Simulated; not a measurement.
`[BH2][SnH]([CH3])[SiH3]` + `OCO` → `BOCO` + `[CH3][SnH2][SiH3]`  (cleavage of the B–Sn bond)

Computed with an electronic-structure code on PBE0-D4/def2-TZVP structures; ΔE is electronic, products minus reactants. CCSD(T)/CBS is the MP2 limit (def2-TZVPP, def2-QZVPP) plus CCSD(T) − MP2 in def2-TZVPP, frozen cores. This one scheme is used for every species. DFT in def2-TZVPP. B3LYP here is the variant with VWN-RPA as its local correlation; programs differ in this. Elements past krypton have def2 core potentials. For Sn outer-core shells are correlated without core-valence functions, which leaves a few kJ/mol of doubt a bond. Each species was taken in one conformer, which may not be the lowest.

`[BH2][SnH]([CH3])[SiH3]`:

Z-matrix (Å, degrees):
```
Sn
C 1 2.152
Si 1 2.577 2 107.6
B 1 2.236 2 113.8 3 -118.9
H 1 1.716 2 108.2 3 115.3
H 2 1.090 1 110.0 3 -176.4
H 2 1.090 1 110.0 3 -56.4
H 2 1.090 1 109.8 3 63.7
H 3 1.489 1 110.2 2 -61.8
H 3 1.488 1 111.5 2 178.0
H 3 1.488 1 110.3 2 57.5
H 4 1.195 1 120.8 2 29.1
H 4 1.194 1 121.0 2 -154.3
```

`OCO`:

Z-matrix (Å, degrees):
```
C
O 1 1.397
O 1 1.396 2 112.9
H 1 1.095 2 105.2 3 -122.5
H 1 1.095 2 112.0 3 118.6
H 2 0.962 1 107.9 3 -61.7
H 3 0.962 1 107.9 2 -61.7
```

`BOCO`:

Cartesian coordinates in Å:
```
B -1.494 0.429 -0.254
O -0.305 -0.023 -0.690
C 0.679 -0.498 0.210
O 1.690 0.429 0.373
H -1.760 0.387 0.917
H -2.251 0.850 -1.079
H 1.047 -1.441 -0.209
H 0.239 -0.664 1.196
H 2.155 0.531 -0.463
```

`[CH3][SnH2][SiH3]`:

Cartesian coordinates in Å:
```
C -1.687 0.555 0.789
Sn -0.301 0.319 -0.832
Si 1.861 -0.802 -0.028
H -2.597 1.035 0.429
H -1.940 -0.420 1.205
H -1.244 1.172 1.570
H -1.033 -0.625 -2.060
H 0.046 1.858 -1.498
H 1.563 -2.143 0.545
H 2.825 -0.972 -1.148
H 2.506 0.024 1.028
```

| level | ΔE (kcal/mol) |
| --- | --- |
| PBE-D4 | -35.2 |
| B3LYP-D4 | -37.4 |
| PBE | -35.5 |
| B3LYP | -37.8 |
| MP2/def2-TZVPP | -36.0 |
| SCS-MP2/def2-TZVPP | -36.5 |
| CCSD(T)/def2-TZVPP | -36.0 |
| HF/CBS(def2) | -38.7 |

Task: What does CCSD(T)/CBS give? (An estimate is asked.)

Result: The calculation gave: -35.1 kcal/mol. The listed levels differ from it by -0.1, -2.3, -0.4, -2.7, -0.9, -1.4, -0.9, -3.6 kcal/mol.

Largest T1 diagnostic among the species: 0.013.

In def2-TZVPP, CCSD(T) changes the Hartree–Fock value by +2.5 kcal/mol (the triples alone add −0.0 kcal/mol) and MP2 changes it by +2.5 kcal/mol.

CCSD(T)/CBS has its own doubt, a few kJ/mol and more with outer-core shells, so smaller differences from it don't rank the levels.

Wall times of runs on species here (7 to 13 atoms): PBE-D4/def2-TZVPP single point (4 runs), 1.1 to 2.5 s each; PBE0-D4/def2-TZVPP single point (4 runs), 1 to 3.3 s each; B3LYP-D4/def2-TZVPP single point (4 runs), 1.3 to 5 s each; PBE0-D4/def2-TZVP relaxation (4 runs), 6 to 21 s each; CCSD(T)/def2-TZVPP single point (4 runs), 12 s to 2.7 min each; PBE0-D4/def2-TZVP vibrational analysis (2 runs), 2 min each. They ran on 2 to 4 threads of various AMD EPYC and Intel Xeon processors (where recorded). Some hosts were shared, and the program was a development build.
